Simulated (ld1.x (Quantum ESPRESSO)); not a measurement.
# Logarithmic derivatives: vanadium (V), ultrasoft

```
Element                 : vanadium (V)
Generator               : ld1.x (Quantum ESPRESSO) 7.5
Type                    : ultrasoft
Functional              : PBE
Relativity              : scalar-relativistic
Frozen core             : [Ne]
Valence charge          : 13
Reference configuration : 3s2 3p6 3d3 4s2 4p0
Partial waves           : 3s (bound): rcut 1.80, rcutus 1.90 bohr; 4s (bound): rcut 1.80, rcutus 1.90 bohr; 3p (bound): rcut 1.50, rcutus 1.90 bohr; 4p (bound, empty): rcut 1.50, rcutus 1.90 bohr; 3d (bound): rcut 1.25, rcutus 1.35 bohr; 3d channel at 3.4 Ry: rcut 1.25, rcutus 1.35 bohr
Local potential         : all-electron potential smoothed inside 1.55 bohr (lloc = -1)
Core correction         : none
Augmentation charge     : PSQ, radius 1.20 bohr
```

The phase is arctan(r·u′/u) with u = r·R(r), unwrapped; energies in Ry, scanned from -7 to 5 Ry. A pole is an energy at which the radial function vanishes at the test radius. The pseudo phase is shifted by a multiple of π to meet the all-electron one at the reference energy, and phase errors are pseudo minus all-electron; the curves can meet again beyond the range given. Levels narrower than the energy grid can be missing from the lists of poles.

```
channel  radius (bohr)  reference energy (Ry)  poles, all-electron  poles, pseudo  unbroken range about the reference energy with phases within 0.05 rad  phase error 1 Ry above the reference energy (rad)
      s           2.06                  -0.35                -5.02          -5.01                                                        the whole range                                             +0.004
      p           2.06                  -0.11                -2.99    -3.00, 2.32                                                            -3.4 to 0.7                                             -0.121
      d           2.06                  -0.38                 0.23           0.23                                                        the whole range                                             +0.000
```

The ghost test of this file was not conclusive. Its overlap operator is not positive definite in a basis up to 400 Ry (lowest eigenvalue s -0.03, p -0.30), so the file is unfit for use: the generalised eigenproblem breaks down once the basis is large enough, and its test numbers describe a broken file.

Phases in the s channel:

| E (Ry) | all-electron | pseudo |
| --- | --- | --- |
| -7.00 | 1.344 | 1.344 |
| -6.74 | 1.333 | 1.334 |
| -6.48 | 1.319 | 1.320 |
| -6.22 | 1.300 | 1.301 |
| -5.96 | 1.269 | 1.270 |
| -5.70 | 1.205 | 1.206 |
| -5.44 | 0.956 | 0.957 |
| -5.18 | -1.267 | -1.267 |
| -4.92 | -1.631 | -1.631 |
| -4.66 | -1.708 | -1.708 |
| -4.40 | -1.745 | -1.744 |
| -4.14 | -1.769 | -1.769 |
| -3.88 | -1.788 | -1.788 |
| -3.62 | -1.806 | -1.805 |
| -3.36 | -1.822 | -1.821 |
| -3.10 | -1.838 | -1.838 |
| -2.84 | -1.856 | -1.855 |
| -2.58 | -1.875 | -1.874 |
| -2.32 | -1.895 | -1.895 |
| -2.06 | -1.919 | -1.918 |
| -1.80 | -1.946 | -1.945 |
| -1.54 | -1.978 | -1.977 |
| -1.28 | -2.016 | -2.016 |
| -1.02 | -2.063 | -2.063 |
| -0.76 | -2.123 | -2.123 |
| -0.50 | -2.200 | -2.200 |
| -0.24 | -2.303 | -2.303 |
| 0.02 | -2.445 | -2.445 |
| 0.28 | -2.643 | -2.642 |
| 0.54 | -2.913 | -2.910 |
| 0.80 | -3.242 | -3.236 |
| 1.06 | -3.574 | -3.565 |
| 1.32 | -3.848 | -3.838 |
| 1.58 | -4.050 | -4.040 |
| 1.84 | -4.194 | -4.185 |
| 2.10 | -4.300 | -4.290 |
| 2.36 | -4.378 | -4.369 |
| 2.62 | -4.439 | -4.429 |
| 2.88 | -4.487 | -4.477 |
| 3.14 | -4.526 | -4.516 |
| 3.40 | -4.558 | -4.548 |
| 3.66 | -4.585 | -4.575 |
| 3.92 | -4.609 | -4.598 |
| 4.18 | -4.630 | -4.619 |
| 4.44 | -4.648 | -4.636 |
| 4.70 | -4.665 | -4.652 |
| 4.96 | -4.680 | -4.667 |

Time and hardware: the run behind this took 1.7 s of wall time on one thread (processor not recorded).
